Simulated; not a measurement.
Reactions of C2H5F3OSi, SMILES `C[SiH2]OC(F)(F)F`.

Gas-phase electronic energies from the program, PBE0-D4/def2-TZVP geometries. CCSD(T)/CBS adds triple-zeta CCSD(T) − MP2 to the extrapolated MP2 energy (def2 sets, frozen cores). This one scheme is used for every species. Each species was taken in one conformer, which may not be the lowest.

Task: Order these by ΔE at CCSD(T)/CBS, lowest first. (Best estimate.)
A. `C[SiH2]OC(F)(F)F` + PH₃ → `C[SiH2]P` + `OC(F)(F)F`
B. `C[SiH2]OC(F)(F)F` + `O[SiH2]F` → `C[SiH2]O[SiH2]F` + `OC(F)(F)F`
C. `C[SiH2]OC(F)(F)F` + `F[SiH2]Cl` → `F[SiH](Cl)C(F)(F)F` + `C[SiH2]O`
D. `C[SiH2]OC(F)(F)F` + `CBS` → `CBS[SiH2]C` + `OC(F)(F)F`
E. `C[SiH2]OC(F)(F)F` + `F[Si](F)(S)Cl` → `FC(F)(F)O[SiH3]` + `CS[Si](F)(F)Cl`
F. `C[SiH2]OC(F)(F)F` + `O[SiH2][AlH2]` → `CO[SiH2][AlH2]` + `FC(F)(F)O[SiH3]`
G. `C[SiH2]OC(F)(F)F` + `FBOC(F)(F)F` → `FC(F)(F)O[SiH2]OC(F)(F)F` + `CBF`
H. `C[SiH2]OC(F)(F)F` + `CN([SiH3])[SiH3]` → `C[SiH2]N(C)[SiH3]` + `FC(F)(F)O[SiH3]`

Result: B (-16.7 kJ/mol), H (+6.8 kJ/mol), C (+17.9 kJ/mol), G (+28.0 kJ/mol), D (+37.8 kJ/mol), E (+61.5 kJ/mol), A (+75.1 kJ/mol), F (+106.4 kJ/mol).

Largest T1 diagnostic: 0.013, for PH₃.

Wall times of runs on species here: PBE0-D4/def2-TZVP vibrational analysis (20 runs), 8.5 s to 4.7 min each. They ran on 2 to 4 threads of various AMD EPYC, Arm Neoverse and Intel Xeon processors (where recorded), plus one NVIDIA H100 GPU for 2 of the runs. Some shared hosts and GPUs; development build.
